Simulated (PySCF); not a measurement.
C5H3N3, SMILES N#Cc1cnccn1. Heavy atoms are numbered as in [N:1]#[C:2][c:3]1[cH:4][n:5][cH:6][cH:7][n:8]1. Hydrogens are named by the atom that carries them.

Coordinates come from a PBE0-D3(BJ)/def2-SVP optimisation.

The numbers are results of PySCF with PBE/def2-TZVP, not measurements.

ESP charges are fitted to the potential on shells at 1.4 to 2.0 van der Waals radii. Atomic charges (e), one atom of each kind:

```json
[
 {"atom": "N1", "ESP fit": "-0.33", "Löwdin": "0.10", "Mulliken": "0.09", "meta-Löwdin": "-0.18", "IAO": "-0.20"},
 {"atom": "C2", "ESP fit": "0.07", "Löwdin": "-0.15", "Mulliken": "-0.30", "meta-Löwdin": "0.10", "IAO": "0.14"},
 {"atom": "C3", "ESP fit": "0.48", "Löwdin": "-0.23", "Mulliken": "0.24", "meta-Löwdin": "0.07", "IAO": "0.07"},
 {"atom": "C4 (CH)", "ESP fit": "0.09", "Löwdin": "-0.15", "Mulliken": "-0.09", "meta-Löwdin": "0.00", "IAO": "-0.01"},
 {"atom": "N5", "ESP fit": "-0.42", "Löwdin": "0.17", "Mulliken": "-0.13", "meta-Löwdin": "-0.19", "IAO": "-0.23"},
 {"atom": "C6 (CH)", "ESP fit": "0.20", "Löwdin": "-0.20", "Mulliken": "-0.03", "meta-Löwdin": "-0.01", "IAO": "-0.02"},
 {"atom": "C7 (CH)", "ESP fit": "0.05", "Löwdin": "-0.20", "Mulliken": "-0.04", "meta-Löwdin": "-0.01", "IAO": "-0.03"},
 {"atom": "N8", "ESP fit": "-0.41", "Löwdin": "0.21", "Mulliken": "-0.14", "meta-Löwdin": "-0.19", "IAO": "-0.22"},
 {"atom": "H on C4", "ESP fit": "0.10", "Löwdin": "0.15", "Mulliken": "0.14", "meta-Löwdin": "0.14", "IAO": "0.18"},
 {"atom": "H on C6", "ESP fit": "0.07", "Löwdin": "0.15", "Mulliken": "0.13", "meta-Löwdin": "0.14", "IAO": "0.17"},
 {"atom": "H on C7", "ESP fit": "0.10", "Löwdin": "0.15", "Mulliken": "0.13", "meta-Löwdin": "0.14", "IAO": "0.17"}
]
```

Computed Mayer and Wiberg (Löwdin basis) orders of the bonds:
| bond | Mayer | Wiberg |
|---|---|---|
| N1–C2 | 3.08 | 3.27 |
| C2–C3 | 1.01 | 1.24 |
| C3–C4 | 1.34 | 1.45 |
| C4–N5 | 1.52 | 1.80 |
| N5–C6 | 1.50 | 1.79 |
| C6–C7 | 1.38 | 1.58 |
| C3–N8 | 1.41 | 1.67 |
| C7–N8 | 1.53 | 1.80 |
